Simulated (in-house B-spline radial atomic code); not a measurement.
# Response and correlation of the plutonium ion Pu⁸²⁺

Closed shell [Ne] 3s2. Computed with a B-spline radial code for spherical atoms: Dirac-Hartree-Fock, relativistic RPA (time-dependent Dirac-Hartree-Fock) for the response and second-order many-body perturbation theory for correlation, no-pair Dirac-Coulomb Hamiltonian, finite nucleus.

Command:
```bash
python run_mb.py task.json out
```
Settings (nuclear radius in fm, box in bohr, cutoff in hartree):
```
basis_form          2
Z                   94
core_configuration  [Ne] 3s2
rms_radius          5.8948
mass_number         244
speed_of_light      137.036
box_radius          1.312
lmax                7
intervals           53
virtual_cutoff      220900.0
```

Cost of the run: 0.7 s on 1 thread of Intel(R) Xeon(R) 6975P-C, with other jobs on the host.

| multipole (bohr³, bohr⁵, bohr⁷) | uncoupled | coupled RPA |
| --- | --- | --- |
| dipole | 0.00078149 | ? |
| quadrupole | 4.2332e-06 | 4.466e-06 |
| octupole | 5.336e-08 | 5.4246e-08 |

Problem. What is the coupled dipole polarisability?

Solution. 0.00096409 atomic units, +23 % against the uncoupled value.

Problem. Which subshells carry the dipole polarisability?

Solution. 3s1/2 99.2 %, 2p3/2 0.6 %, 2p1/2 0.1 %.

Problem. What does the dipole shielding factor come to?

Solution. The dipole shielding factor is 0.126, against the exact N/Z = 12/94 = 0.128 of the non-relativistic theorem.

Dipole polarisability at imaginary frequency:

```tsv
u (Eh)	α(iu) (bohr³)
0	0.0009641
37.8	0.0002549
113	8.172e-05
227	3.563e-05
378	2.048e-05
756	9.122e-06
1510	3.294e-06
3780	6.537e-07
```

Problem. What dispersion coefficients follow for two such ions (the dispersion part alone)?

Solution. C6 = (3/π)∫α(iu)²du = 1.201e-05 hartree·bohr⁶ and C8 = 5.681e-07 hartree·bohr⁸.

Second-order correlation energy by the highest angular momentum of the excited pair (hartree): s -0.03464, p -0.2927, d -0.2547, f -0.05994, g -0.02139, h -0.008, i -0.003632, k -0.001881.

Problem. What is the second-order correlation energy at the partial-wave limit?

Solution. The listed waves sum to -0.6769 hartree; extrapolating the increments as (l + 1/2)⁻⁴ gives -0.68074 hartree, -1.54 eV per electron.
